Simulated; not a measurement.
Reaction (ligand exchange at the Si–C bond): `O[SiH](F)C[SiH3]` + `O[SiH2][SiH3]` → `[SiH3]O[SiH2][SiH3]` + `C[SiH](O)F`

Program: an electronic-structure code. Geometries: PBE0-D4/def2-TZVP. ΔE: electronic, gas phase. CCSD(T)/CBS adds triple-zeta CCSD(T) − MP2 to the extrapolated MP2 energy (def2 sets, frozen cores). One conformer a species, not always the lowest.

`O[SiH](F)C[SiH3]`:

Cartesian coordinates in Å:
```
O -2.463 0.432 1.077
Si -1.323 0.282 -0.082
F -1.668 -0.971 -1.016
C 0.380 0.005 0.587
Si 1.728 -0.207 -0.703
H -2.532 -0.242 1.755
H -1.433 1.504 -0.901
H 0.636 0.861 1.222
H 0.380 -0.883 1.230
H 3.066 -0.225 -0.054
H 1.691 0.922 -1.671
H 1.539 -1.479 -1.445
```

`O[SiH2][SiH3]`:

```xyz
9

O    -0.151    0.207   -2.055
Si    0.762    0.049   -0.685
Si   -0.544    0.058    1.266
H    -0.825   -0.454   -2.218
H     1.564   -1.209   -0.711
H     1.694    1.203   -0.695
H     0.323   -0.141    2.460
H    -1.539   -1.051    1.221
H    -1.284    1.339    1.418
```

`[SiH3]O[SiH2][SiH3]`:

Z-matrix (Å, degrees):
```
Si
O 1 1.634
H 1 1.489 2 109.8
H 1 1.484 2 109.3 3 120.0
H 1 1.484 2 109.4 3 -120.0
Si 2 1.640 1 145.7 3 1.8
Si 6 2.347 2 111.8 1 -2.1
H 6 1.488 2 108.6 1 -123.4
H 6 1.488 2 108.8 1 119.2
H 7 1.488 6 111.0 2 60.7
H 7 1.489 6 108.8 2 -179.8
H 7 1.488 6 111.0 2 -60.2
```

`C[SiH](O)F`:

Cartesian coordinates in Å:
```
C -0.838 -0.791 -0.078
Si 0.571 0.378 -0.347
O 0.619 1.590 0.747
F 1.920 -0.481 -0.261
H -0.832 -1.580 -0.834
H -1.793 -0.264 -0.143
H -0.777 -1.269 0.903
H 0.549 1.042 -1.666
H 0.583 1.376 1.680
```

```tsv
level	ΔE (kJ/mol)
HF/def2-TZVPP	-124.7
MP2/def2-QZVPP	-104.9
```

Task: What does CCSD(T)/CBS give? (Estimate.)

Result: The calculation gave: -103.4 kJ/mol. The listed levels differ from it by -21.3, -1.5 kJ/mol.

Largest T1 diagnostic among the species: 0.012.

From PBE to PBE0 (25 % exact exchange), in def2-TZVPP and without D4, ΔE moves by −5.3 kJ/mol. In def2-TZVPP, CCSD(T) changes the Hartree–Fock value by +22.0 kJ/mol (the triples alone add +3.2 kJ/mol) and MP2 changes it by +20.8 kJ/mol.

CCSD(T)/CBS has its own doubt, a few kJ/mol and more with outer-core shells, so smaller differences from it don't rank the levels.

Wall-clock times of runs on species here (9 to 12 atoms): PBE0-D4/def2-TZVPP single point (4 runs), 2.5 to 5.5 s each on 2 to 4 threads; MP2/def2-QZVPP single point (4 runs), 11 to 50 s each on 2 to 4 threads; PBE0-D4/def2-TZVP relaxation (4 runs), 21 s to 3.1 min each on 2 to 4 threads; CCSD(T)/def2-TZVPP single point (4 runs), 2.4 s to 4.8 min each on 2 to 4 threads, plus one NVIDIA H100 GPU for one of the runs; PBE0-D4/def2-TZVP vibrational analysis (3 runs), 80 s to 2.3 min each on 2 to 4 threads. They ran on AMD EPYC 7R13 or Arm Neoverse V1 (where recorded). Some hosts and some GPUs were shared, and the program was a development build.
